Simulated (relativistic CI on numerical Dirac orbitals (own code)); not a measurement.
# Line list: Electric-dipole lines, Bk48+

Method of calculation: Dirac-Coulomb-Breit CI, KLI orbitals optimised for each configuration, model QED, unscaled Slater integrals (own radial code, finite nucleus).

CI space (outside the closed core [Ar] 3d10): 4s²4p⁶4d¹⁰4f³, 4s²4p⁶4d⁹4f⁴, 4s²4p⁶4d¹⁰4f²5s, 4s²4p⁵4d¹⁰4f⁴, 4s²4p⁶4d¹⁰4f²5p, 4s²4p⁶4d¹⁰4f5s², 4s4p⁶4d¹⁰4f⁴, 4s²4p⁶4d¹⁰4f5s5p, 4s²4p⁶4d⁹4f³5s, 4s²4p⁶4d¹⁰4f²5d, 4s²4p⁶4d⁹4f²5s², 4s²4p⁶4d¹⁰4f²6s, 4s4p⁶4d¹⁰4f²5s². Levels of other configurations are missing.

```csv
λ vac (Å),Lower,Upper,A (s⁻¹),log gf,S velocity/length
33.363,4s²4p⁶4d¹⁰4f³ ⁴I°9/2 [1],4s²4p⁶4d⁹4f⁴ ⁴G11/2 [194],1.07e+10,-1.67,0.82
33.433,4s²4p⁶4d¹⁰4f³ ⁴I°9/2 [1],4s²4p⁶4d⁹4f⁴ ⁴G9/2 [186],2.33e+10,-1.41,0.75
33.550,4s²4p⁶4d¹⁰4f³ ⁴I°9/2 [1],4s²4p⁶4d⁹4f⁴ ²G9/2 [176],3.62e+10,-1.21,0.72
33.579,4s²4p⁶4d¹⁰4f³ ⁴I°9/2 [1],4s²4p⁶4d⁹4f⁴ ⁴I9/2 [174],8.21e+11,0.14,0.73
33.589,4s²4p⁶4d¹⁰4f³ ⁴I°9/2 [1],4s²4p⁶4d⁹4f⁴ ²I11/2 [172],1.16e+10,-1.63,0.80
33.734,4s²4p⁶4d¹⁰4f³ ⁴I°9/2 [1],4s²4p⁶4d⁹4f⁴ ⁴F7/2 [160],1.87e+10,-1.59,0.70
33.842,4s²4p⁶4d¹⁰4f³ ⁴I°9/2 [1],4s²4p⁶4d⁹4f⁴ ²F7/2 [149],3.57e+10,-1.31,0.64
33.879,4s²4p⁶4d¹⁰4f³ ⁴I°9/2 [1],4s²4p⁶4d⁹4f⁴ ⁴G7/2 [147],4.87e+11,-0.17,0.66
33.980,4s²4p⁶4d¹⁰4f³ ⁴I°9/2 [1],4s²4p⁶4d⁹4f⁴ ²G9/2 [141],3.35e+10,-1.24,0.72
34.111,4s²4p⁶4d¹⁰4f³ ²D°3/2 [2],4s²4p⁶4d⁹4f⁴ ⁴F5/2 [197],5.00e+10,-1.28,0.76
34.115,4s²4p⁶4d¹⁰4f³ ⁴I°9/2 [1],4s²4p⁶4d⁹4f⁴ ⁴H7/2 [135],1.45e+10,-1.69,0.67
34.165,4s²4p⁶4d¹⁰4f³ ⁴I°9/2 [1],4s²4p⁶4d⁹4f⁴ ⁴G7/2 [131],1.55e+10,-1.66,0.64
34.216,4s²4p⁶4d¹⁰4f³ ²D°3/2 [2],4s²4p⁶4d⁹4f⁴ ²F5/2 [184],3.87e+10,-1.39,0.74
34.381,4s²4p⁶4d¹⁰4f³ ⁴I°9/2 [1],4s²4p⁶4d⁹4f⁴ ²G9/2 [118],1.04e+10,-1.74,0.60
34.466,4s²4p⁶4d¹⁰4f³ ²D°3/2 [2],4s²4p⁶4d⁹4f⁴ ⁴F3/2 [163],7.70e+10,-1.26,0.71
34.867,4s²4p⁶4d¹⁰4f³ ⁴I°9/2 [1],4s²4p⁶4d⁹4f⁴ ⁴I9/2 [106],1.07e+10,-1.71,0.66
35.185,4s²4p⁶4d¹⁰4f³ ⁴G°5/2 [3],4s²4p⁶4d⁹4f⁴ ⁴G7/2 [147],3.63e+10,-1.27,0.79
35.913,4s²4p⁶4d¹⁰4f³ ²G°7/2 [9],4s²4p⁶4d⁹4f⁴ ⁴G9/2 [186],2.70e+10,-1.28,0.77
35.970,4s²4p⁶4d¹⁰4f³ ²G°9/2 [5],4s²4p⁶4d⁹4f⁴ ⁴H11/2 [155],1.04e+10,-1.62,0.71
36.221,4s²4p⁶4d¹⁰4f³ ²K°15/2 [10],4s²4p⁶4d⁹4f⁴ ⁴K17/2 [188],1.24e+10,-1.36,0.81
```

Terms are leading LS components. Brackets give the number of a level in order of energy, since labels repeat. The list gives strong lines, with weight on those to low levels, among the lowest 200 of 2977 levels, so that lines to higher ones, which can be the strongest, are missing. Levels whose partners in the same complex of configurations lie outside the list can be far off, and so can their lines. Rates are taken at the computed energies, electric ones in the length gauge. A velocity-to-length ratio far from 1 marks an uncertain rate.

At this charge energies of transitions that change n are usually good to better than 1 %, and those within a shell (Δn = 0) to a few per cent.

LS names give the leading component of a level, which can be under half, so a name can repeat, a term be missing and a line seem to break the LS rules.

Timing: the calculation behind this took 1.9 s of wall time on one thread (processor not recorded).
